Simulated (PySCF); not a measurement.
Computed structure and properties of [Bi(MeCN)]3+

System: [Bi(MeCN)]3+ (singlet); start: template (C3v). Method: PySCF 2.14.0, RKS PBE0, Bi def2-SVP with ECP60, N def2-SVP, C def2-SVP, H def2-SVP; non-relativistic Hamiltonian with scalar-relativistic core potentials where named; density fitting; no spin-orbit coupling.

Input of the relaxation:

```python
mol = gto.M(atom='''
Bi     0.00001     0.00000    -0.60479
N     -0.00003    -0.00000     1.75521
C     -0.00005    -0.00000     2.91521
C     -0.00007    -0.00000     4.37521
H     -1.02775     0.00001     4.73849
H      0.51376    -0.89000     4.73851
H      0.51377     0.88999     4.73851''',
    basis={'Bi': 'def2-SVP', 'N': 'def2-SVP', 'C': 'def2-SVP', 'H': 'def2-SVP'},
    ecp={'Bi': 'def2-SVP'},
    charge=3, spin=0)
mf = dft.RKS(mol, xc='PBE0')
mf.grids.atom_grid = (50, 194)
mf = mf.density_fit()  # fitting sets: Bi def2-universal-JKFIT, N def2-universal-JKFIT, C def2-universal-JKFIT, H def2-universal-JKFIT
mf.conv_tol = 1e-08; mf.max_cycle = 55
mf.kernel(dm0)  # dm0: converged density of the start geometry
# quasi-Newton relaxation in Cartesian coordinates to a largest gradient under 0.00045 Eh/bohr, steps kept in the point group
```

Run from Python with OMP_NUM_THREADS=2; the lines above give its settings. Where DIIS fails, smearing, a level shift and second-order steps follow.
It took 12 s on 2 threads of Intel(R) Xeon(R) Platinum 8488C (Sapphire Rapids) (shared host), from the converged density of the start.

Course of the relaxation:

| step | energy above end (eV) | largest force component within the symmetry (eV/Å) |
| --- | --- | --- |
| 0 | 0.5999 | 5.579 |
| 1 | 0.1175 | 1.922 |
| 2 | 0.0408 | 1.275 |
| 3 | 0.0019 | 0.333 |
| 4 | 0.0001 | 0.038 |
| 5 | 0.0000 | 0.015 |

Relaxed geometry (C3v):

```xyz
7

Bi    0.0000    0.0000   -0.3753
N     0.0000    0.0000    1.7222
C    -0.0001    0.0000    2.9185
C    -0.0001    0.0000    4.3038
H    -1.0553    0.0000    4.6957
H     0.5275   -0.9138    4.6957
H     0.5275    0.9138    4.6957
```

```json
{"contact": "Bi1–N2 (MeCN)", "Å": "2.097"}
```

On the finer grid (75, 302):

```yaml
HOMO: -25.46 eV
LUMO: -21.44 eV
Dipole_about_the_centre_of_mass: 12.48 D
Set_of_Mulliken_populations_of_Bi1_outside_the_core_potential: s 3.97, p 6.73, d 10.07
D3_BJ_dispersion_energy_not_in_the_energies: -0.120 eV
```

| atom | Mulliken (e) | Löwdin (e) | spin (e) |
| --- | --- | --- | --- |
| Bi1 | 2.23 | 2.13 | 0.00 |
| N2 | -0.27 | -0.15 | 0.00 |
| C3 | 0.24 | 0.44 | 0.00 |
| C4 | -0.05 | 0.00 | 0.00 |
| H5 | 0.28 | 0.20 | 0.00 |
| H6 | 0.28 | 0.20 | 0.00 |
| H7 | 0.28 | 0.20 | 0.00 |

A rough frequency check found all modes real, so this is a minimum.

Taking off one MeCN (charge 0, singlet; the rest: singlet) in vacuum, both parts rigid, costs 9.39 eV; the small basis without counterpoise inflates it. Parting with an electron moved from the ligand to the metal can be far cheaper, even downhill.

Rigid scan of MeCN along the line from its metal:

| distance to N2 (Å) | energy (eV) |
| --- | --- |
| 1.80 | 1.389 |
| 1.90 | 0.528 |
| 2.00 | 0.114 |
| 2.10 | 0.000 |
| 2.20 | 0.084 |
| 2.30 | 0.293 |
| 2.50 | 0.898 |

One start shape was tried, so this needn't be the lowest isomer.
